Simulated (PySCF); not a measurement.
## $^{17}$O chemical shifts

Level of theory: GFN2-xTB geometry, shieldings: GIAO PBE0/pcSseg-1, in PySCF 2.14.0 with density-fitted response routines (no solvent model, one averaged value for each set of equivalent atoms, non-relativistic, one conformer).

Shieldings were converted by a linear fit to measured shifts: $^{17}$O (scatter 10.7 ppm rms, 12.2 ppm with the 3 outliers that the fit left out vs liquid water, solution or neat liquid). A few per cent of atoms miss by over 2 rms, more outside the fitted compound classes.

Question: Give the $^{17}$O shifts of `C[SiH2]CCC(=O)C(N)=O`, `C=C[C@@H]1C[P@H](=O)[C@@H]1C`.

Answer: 
```
                                                      compound                     environment  δ (ppm)
[CH3:1][SiH2:2][CH2:3][CH2:4][C:5](=[O:6])[C:7]([NH2:8])=[O:9]               O6: ketone oxygen    543.1
[CH3:1][SiH2:2][CH2:3][CH2:4][C:5](=[O:6])[C:7]([NH2:8])=[O:9]  O9: amide-type carbonyl oxygen    304.0
                                  C=C[C@@H]1C[P@H](=O)[C@@H]1C                      P=O oxygen     68.1
```

Question: Match the shifts 570.0, 388.5, 56.9 ppm to `CC[P@]1(=O)C=CCC1`, `C[C@@](C#N)(C=O)[SiH]([SiH3])[SiH3]`, `CCC(C)(C)P=C=O`.

Answer: 570.0: C[C@@](C#N)(C=O)[SiH]([SiH3])[SiH3] (aldehyde oxygen); 388.5: CCC(C)(C)P=C=O (carbonyl oxygen); 56.9: CC[P@]1(=O)C=CCC1 (P=O oxygen).

In solution the two oxygens of a carboxylic acid give one averaged line by proton exchange, and hydrogen bonding shields acid and N–H amide carbonyl oxygens by tens of ppm; neither is in these numbers.

Cost: 5 timed runs behind this (PBE0/pcSseg-1 NMR shielding; inputs of 19 to 20 atoms) needed 43 s to 1.7 min of wall time each (median 98 s), on one thread of various Arm Neoverse and Intel Xeon processors (where recorded). Some hosts were shared, so the times are rough.
